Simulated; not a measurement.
Reaction (redistribution): `BNBN[SiH3]` + `B/C(C)=C/Cl` → `B/C([SiH3])=C\Cl` + `BNBNC`

Calculated with an electronic-structure code (gas phase, PBE0-D4/def2-TZVP geometries, no zero-point term in ΔE). CCSD(T)/CBS adds triple-zeta CCSD(T) − MP2 to the extrapolated MP2 energy (def2 sets, frozen cores). Double bonds are as drawn, so ΔE can hold a change between cis and trans. DFT in def2-TZVPP. B3LYP here is the variant with VWN-RPA as its local correlation; programs differ in this. One conformer a species, not always the lowest.

`BNBN[SiH3]`:

```xyz
13

B     0.332    1.831   -0.417
N     0.697    0.767   -1.252
B     0.771   -0.648   -0.971
N     0.154   -1.266    0.135
Si   -1.012   -0.749    1.324
H     0.001    1.614    0.712
H     0.378    2.954   -0.829
H     1.038    1.020   -2.168
H     1.387   -1.335   -1.739
H     0.349   -2.255    0.188
H    -2.059    0.101    0.708
H    -1.631   -2.002    1.837
H    -0.406   -0.030    2.473
```

`B/C(C)=C/Cl`:

```xyz
11

B    -0.325   -1.506    0.515
C     0.020   -0.070    0.107
C    -0.323    0.531   -1.222
C     0.668    0.627    1.054
Cl    1.175    2.254    0.870
H    -0.010   -1.902    1.600
H    -0.904   -2.236   -0.236
H    -0.857   -0.184   -1.847
H    -0.947    1.422   -1.105
H     0.577    0.850   -1.756
H     0.925    0.212    2.020
```

`B/C([SiH3])=C\Cl`:

Z-matrix (Å, degrees):
```
Si
C 1 1.869
H 1 1.486 2 110.1
H 1 1.489 2 110.0 3 -120.4
H 1 1.486 2 110.1 3 119.3
C 2 1.341 1 117.0 3 120.4
B 2 1.541 1 119.0 3 -59.7
Cl 6 1.717 2 126.3 1 179.8
H 6 1.087 2 123.5 1 -0.1
H 7 1.198 2 119.5 1 -0.8
H 7 1.194 2 121.4 1 179.1
```

`BNBNC`:

Z-matrix (Å, degrees):
```
C
N 1 1.445
H 1 1.090 2 110.3
H 1 1.095 2 112.5 3 120.2
H 1 1.092 2 110.1 3 -119.1
B 2 1.394 1 130.3 3 -27.4
H 2 1.006 1 113.8 3 151.1
N 6 1.452 2 125.3 1 -4.8
H 6 1.200 2 116.9 1 173.9
B 8 1.402 6 132.0 2 -27.6
H 8 1.010 6 112.6 2 162.1
H 10 1.195 8 120.6 6 4.0
H 10 1.199 8 118.9 6 -174.6
```

(1) Is it downhill or uphill in electronic energy at CCSD(T)/CBS, and by how much? (Best estimate.)

(2) What do these levels give: PBE0-D4, B3LYP-D4, ωB97M-V, PBE, r2SCAN, PBE0, B3LYP, MP2/def2-TZVPP, SCS-MP2/def2-TZVPP, HF/def2-QZVPP, HF/CBS(def2), MP2/CBS(def2)? (An estimate is asked.)

Largest T1 diagnostic among the species: 0.013.

Results:

(1) The calculation gave: Uphill: ΔE = +98.8 kJ/mol.

(2) The calculation gave: PBE0-D4 94.3, B3LYP-D4 95.4, ωB97M-V 98.7, PBE 89.1, r2SCAN 98.2, PBE0 93.5, B3LYP 93.8, MP2/def2-TZVPP 101.8, SCS-MP2/def2-TZVPP 99.5, HF/def2-QZVPP 101.1, HF/CBS(def2) 101.2, MP2/CBS(def2) 103.5 kJ/mol.

From PBE to PBE0 (25 % exact exchange), in def2-TZVPP and without D4, ΔE moves by +4.4 kJ/mol.

Wall times of runs on species here (11 to 13 atoms): PBE0-D4/def2-TZVPP single point (4 runs), 1.5 to 4.4 s each; B97M-V/def2-TZVPP single point, 3.9 s; wB97M-V/def2-TZVPP single point (4 runs), 4.9 to 15 s each; PBE0-D4/def2-TZVP relaxation (4 runs), 15 to 45 s each; PBE0-D4/def2-TZVP vibrational analysis, 88 s; CCSD(T)/def2-TZVPP single point (4 runs), 40 s to 3 min each. They ran on 4 threads of various Arm Neoverse and Intel Xeon processors. The hosts were shared, and the program was a development build.
